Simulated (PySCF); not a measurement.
Isomers of C6H15O2P.

All values: PBE0/pcSseg-1 (PySCF) at GFN2-xTB geometries, gas phase, one conformer each.

(1) Rank by the lowest Hirshfeld charge on any atom, highest value first.
A. `[CH3:1][C:2]([CH3:3])([CH3:4])[CH2:5][P@H:6](=[O:7])[CH2:8][OH:9]` with C2–C5–P6–O7 -51°, C5–P6–C8–O9 73°, P6–C8–O9–H 49°
B. `[CH3:1][CH2:2][CH2:3][P@:4](=[O:5])([OH:6])[CH:7]([CH3:8])[CH3:9]` with C1–C2–C3–P4 -177°, C2–C3–P4–O5 48°, C3–P4–O6–H 127°, C3–P4–C7–C8 52°
C. `[CH3:1][CH2:2][CH2:3][P@@H:4](=[O:5])[CH2:6][CH2:7][CH2:8][OH:9]` with C1–C2–C3–P4 172°, C2–C3–P4–O5 -54°, C3–P4–C6–C7 45°, P4–C6–C7–C8 59°, C6–C7–C8–O9 -71°

(2) Rank by dipole moment, highest first.
A. `[CH3:1][C:2]([CH3:3])([CH3:4])[CH2:5][P@H:6](=[O:7])[CH2:8][OH:9]` with C2–C5–P6–O7 -51°, C5–P6–C8–O9 73°, P6–C8–O9–H 49°
B. `[CH3:1][C:2]([CH3:3])([CH3:4])[P@@:5]([CH3:6])(=[O:7])[CH2:8][OH:9]` with C2–P5–C8–O9 -173°, P5–C8–O9–H 46°
C. `[CH3:1][O:2][CH2:3][P@:4]([CH3:5])(=[O:6])[CH:7]([CH3:8])[CH3:9]` with C1–O2–C3–P4 -69°, O2–C3–P4–C5 -157°, C3–P4–C7–C8 -173°
D. `[CH3:1][CH2:2][P@:3](=[O:4])([OH:5])[C:6]([CH3:7])([CH3:8])[CH3:9]` with C1–C2–P3–O4 50°, C2–P3–O5–H 126°
E. `[CH3:1][CH2:2][CH2:3][P@@H:4](=[O:5])[CH2:6][CH2:7][CH2:8][OH:9]` with C1–C2–C3–P4 172°, C2–C3–P4–O5 -54°, C3–P4–C6–C7 45°, P4–C6–C7–C8 59°, C6–C7–C8–O9 -71°

(3) Rank by the highest Hirshfeld charge on any atom, highest value first.
A. `[CH3:1][CH2:2][CH2:3][P@@H:4](=[O:5])[CH2:6][CH2:7][CH2:8][OH:9]` with C1–C2–C3–P4 172°, C2–C3–P4–O5 -54°, C3–P4–C6–C7 45°, P4–C6–C7–C8 59°, C6–C7–C8–O9 -71°
B. `[CH3:1][CH2:2][P@:3](=[O:4])([OH:5])[C:6]([CH3:7])([CH3:8])[CH3:9]` with C1–C2–P3–O4 50°, C2–P3–O5–H 126°
C. `[CH3:1][CH2:2][P:3](=[O:4])([CH2:5][CH3:6])[CH2:7][O:8][CH3:9]` with C1–C2–P3–O4 173°, C2–P3–C5–C6 173°, C2–P3–C7–O8 64°, P3–C7–O8–C9 180°

Results:

(1) A (-0.386 e), B (-0.404 e), C (-0.423 e).

(2) E (5.43 D), B (3.80 D), A (3.11 D), C (2.77 D), D (2.46 D).

(3) B (+0.482 e), C (+0.433 e), A (+0.399 e).

All values together:

```
                SMILES  μ (D)  HOMO (eV)  LUMO (eV)  lowest IAO charge (e)  highest IAO charge (e)  lowest Hirshfeld charge (e)  highest Hirshfeld charge (e)
    CCCC[P@@](=O)(O)CC   2.64      -7.59       1.05             -0.927 (O)              +1.690 (P)                   -0.410 (O)                    +0.481 (P)
     CCC[P@@H](=O)CCCO   5.43      -7.09       0.84             -0.953 (O)              +1.412 (P)                   -0.423 (O)                    +0.399 (P)
        CCP(=O)(CC)COC   3.92      -7.34       0.96             -0.940 (O)              +1.520 (P)                   -0.412 (O)                    +0.433 (P)
   CC[P@](=O)(O)CC(C)C   2.48      -7.65       1.05             -0.922 (O)              +1.683 (P)                   -0.394 (O)                    +0.487 (P)
CC(C)(C)[P@@](C)(=O)CO   3.80      -7.33       0.95             -0.943 (O)              +1.468 (P)                   -0.398 (O)                    +0.428 (P)
CCC(C)(C)[P@@](C)(=O)O   2.46      -7.55       1.04             -0.925 (O)              +1.670 (P)                   -0.395 (O)                    +0.486 (P)
  CC(C)(C)C[P@H](=O)CO   3.11      -7.45       0.86             -0.931 (O)              +1.372 (P)                   -0.386 (O)                    +0.407 (P)
     CC[P@](C)(=O)CCOC   2.91      -7.25       1.15             -0.940 (O)              +1.522 (P)                   -0.404 (O)                    +0.438 (P)
   COCC[P@@H](=O)C(C)C   3.00      -7.22       1.32             -0.942 (O)              +1.413 (P)                   -0.403 (O)                    +0.397 (P)
   COC[P@](C)(=O)C(C)C   2.77      -6.85       1.06             -0.941 (O)              +1.476 (P)                   -0.407 (O)                    +0.428 (P)
 CC[P@](=O)(O)C(C)(C)C   2.46      -7.51       1.01             -0.928 (O)              +1.663 (P)                   -0.397 (O)                    +0.482 (P)
   CCC[P@](=O)(O)C(C)C   2.49      -7.52       1.11             -0.928 (O)              +1.677 (P)                   -0.404 (O)                    +0.480 (P)
```

Conformers: `[CH3:1][CH2:2][CH2:3][CH2:4][P@@:5](=[O:6])([OH:7])[CH2:8][CH3:9]` with C1–C2–C3–C4 178°, C2–C3–C4–P5 176°, C3–C4–P5–O6 -47°, C4–P5–O7–H -128°, C4–P5–C8–C9 -55°; `[CH3:1][CH2:2][CH2:3][P@@H:4](=[O:5])[CH2:6][CH2:7][CH2:8][OH:9]` with C1–C2–C3–P4 172°, C2–C3–P4–O5 -54°, C3–P4–C6–C7 45°, P4–C6–C7–C8 59°, C6–C7–C8–O9 -71°; `[CH3:1][CH2:2][P:3](=[O:4])([CH2:5][CH3:6])[CH2:7][O:8][CH3:9]` with C1–C2–P3–O4 173°, C2–P3–C5–C6 173°, C2–P3–C7–O8 64°, P3–C7–O8–C9 180°; `[CH3:1][CH2:2][P@:3](=[O:4])([OH:5])[CH2:6][CH:7]([CH3:8])[CH3:9]` with C1–C2–P3–O4 52°, C2–P3–O5–H 122°, C2–P3–C6–C7 -61°, P3–C6–C7–C8 172°; `[CH3:1][C:2]([CH3:3])([CH3:4])[P@@:5]([CH3:6])(=[O:7])[CH2:8][OH:9]` with C2–P5–C8–O9 -173°, P5–C8–O9–H 46°; `[CH3:1][CH2:2][C:3]([CH3:4])([CH3:5])[P@@:6]([CH3:7])(=[O:8])[OH:9]` with C1–C2–C3–C4 -178°, C2–C3–P6–C7 -56°, C3–P6–O9–H -124°; `[CH3:1][C:2]([CH3:3])([CH3:4])[CH2:5][P@H:6](=[O:7])[CH2:8][OH:9]` with C2–C5–P6–O7 -51°, C5–P6–C8–O9 73°, P6–C8–O9–H 49°; `[CH3:1][CH2:2][P@:3]([CH3:4])(=[O:5])[CH2:6][CH2:7][O:8][CH3:9]` with C1–C2–P3–C4 66°, C2–P3–C6–C7 161°, P3–C6–C7–O8 59°, C6–C7–O8–C9 -165°; `[CH3:1][O:2][CH2:3][CH2:4][P@@H:5](=[O:6])[CH:7]([CH3:8])[CH3:9]` with C1–O2–C3–C4 -162°, O2–C3–C4–P5 45°, C3–C4–P5–O6 49°, C4–P5–C7–C8 178°; `[CH3:1][O:2][CH2:3][P@:4]([CH3:5])(=[O:6])[CH:7]([CH3:8])[CH3:9]` with C1–O2–C3–P4 -69°, O2–C3–P4–C5 -157°, C3–P4–C7–C8 -173°; `[CH3:1][CH2:2][P@:3](=[O:4])([OH:5])[C:6]([CH3:7])([CH3:8])[CH3:9]` with C1–C2–P3–O4 50°, C2–P3–O5–H 126°; `[CH3:1][CH2:2][CH2:3][P@:4](=[O:5])([OH:6])[CH:7]([CH3:8])[CH3:9]` with C1–C2–C3–P4 -177°, C2–C3–P4–O5 48°, C3–P4–O6–H 127°, C3–P4–C7–C8 52°.

Run times: 12 timed runs behind this (PBE0/pcSseg-1 NMR shielding; inputs of 24 atoms) took 46 s to 3.2 min of wall time each (median 2.4 min), on one thread of various AMD EPYC, Arm Neoverse and Intel Xeon processors (where recorded). Some hosts were shared with other jobs.
